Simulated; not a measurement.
The same ligand exchange along the group V, Nb, Ta.

Computed with an electronic-structure code on PBE0-D4/def2-TZVP structures; ΔE is electronic, products minus reactants. CBS: MP2 limit from def2 TZ/QZ plus the TZ coupled-cluster correction, frozen cores. This one scheme is used for every species. DFT in def2-TZVPP. B3LYP here is the variant with VWN-RPA as its local correlation; programs differ in this. def2 core potentials past Kr. For Nb, Ta, V outer-core shells are correlated without core-valence functions, which leaves a few kJ/mol of doubt a bond. Scalar relativity is left out up to krypton. Each species was taken in one conformer, which may not be the lowest.

```
                                                             reaction  ωB97M-V (eV)  ωB97X-V (eV)  B3LYP-D4 (eV)
  `[CH3][V](=[O])([OH])[OH]` + NH₃ → `[NH2][V](=[O])([OH])[OH]` + CH₄         -0.82         -0.86          -0.93
`[CH3][Nb](=[O])([OH])[OH]` + NH₃ → `[NH2][Nb](=[O])([OH])[OH]` + CH₄         -0.80         -0.82          -0.85
`[CH3][Ta](=[O])([OH])[OH]` + NH₃ → `[NH2][Ta](=[O])([OH])[OH]` + CH₄         -0.92         -0.94          -0.97
```

(1) Give the CCSD(T)/CBS values in the same order. (Best estimate.)

Largest T1 diagnostic: 0.033, for `[NH2][V](=[O])([OH])[OH]`, so its coupled-cluster energy is less sure.

Answers

(1) Computed: -0.83, -0.79, -0.91 eV.

Wall times of runs on species here (4 to 10 atoms): PBE0-D4/def2-TZVPP single point (8 runs), 0.25 to 9 s each on 2 to 4 threads; CCSD(T)/def2-TZVPP single point (8 runs), 0.55 s to 6.1 min each on 2 to 4 threads, plus one NVIDIA H100 GPU for one of the runs. They ran on various AMD EPYC, Arm Neoverse and Intel Xeon processors (where recorded). Some hosts and some GPUs were shared, so the times are rough. The program was a development build.
